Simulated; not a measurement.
Reactions of CH6GaNO2, SMILES `C[O][Ga]([NH2])[OH]`.

Gas-phase electronic energies from the program, PBE0-D4/def2-TZVP geometries. CCSD(T)/CBS is the MP2 limit (def2-TZVPP, def2-QZVPP) plus CCSD(T) − MP2 in def2-TZVPP, frozen cores. This one scheme is used for every species. DFT in def2-TZVPP. For Br, Ga outer-core shells are correlated without core-valence functions, which leaves a few kJ/mol of doubt a bond. Scalar relativity is left out up to krypton. One conformer a species, not always the lowest.

| reaction | CCSD(T)/CBS(def2) (kcal/mol) |
| --- | --- |
| `C[O][Ga]([NH2])[OH]` + H₂O → `[NH2][Ga]([OH])[OH]` + CH₃OH | -0.7 |
| `C[O][Ga]([NH2])[OH]` + NH₃ → `C[O][Ga]([NH2])[NH2]` + H₂O | ? |
| `C[O][Ga]([NH2])[OH]` + HCl → `C[O][Ga]([OH])[Cl]` + NH₃ | ? |
| `C[O][Ga]([NH2])[OH]` + CH₄ → `C[O][Ga]([CH3])[NH2]` + H₂O | 13.4 |
| `C[O][Ga]([NH2])[OH]` + NH₃ → `[NH2][Ga]([NH2])[OH]` + CH₃OH | 4.1 |
| `C[O][Ga]([NH2])[OH]` + HBr → `C[O][Ga]([OH])[Br]` + NH₃ | -22.1 |
| `C[O][Ga]([NH2])[OH]` + H₂ → `[NH2][GaH][OH]` + CH₃OH | 6.8 |

**Question.** Fill in the missing values. (An estimate is asked.)

**Answer.** Computed: `C[O][Ga]([NH2])[OH]` + NH₃ → `C[O][Ga]([NH2])[NH2]` + H₂O: +4.6 kcal/mol; `C[O][Ga]([NH2])[OH]` + HCl → `C[O][Ga]([OH])[Cl]` + NH₃: -19.0 kcal/mol.

Largest T1 diagnostic: 0.014, for `[NH2][GaH][OH]`.

Wall-clock times of runs on species here: PBE0-D4/def2-TZVP vibrational analysis (14 runs), 0.15 s to 9.2 min each. They ran on 2 to 4 threads of various AMD EPYC, Arm Neoverse and Intel Xeon processors (where recorded), plus one NVIDIA H100 GPU for 2 of the runs. Some shared hosts and GPUs; development build.
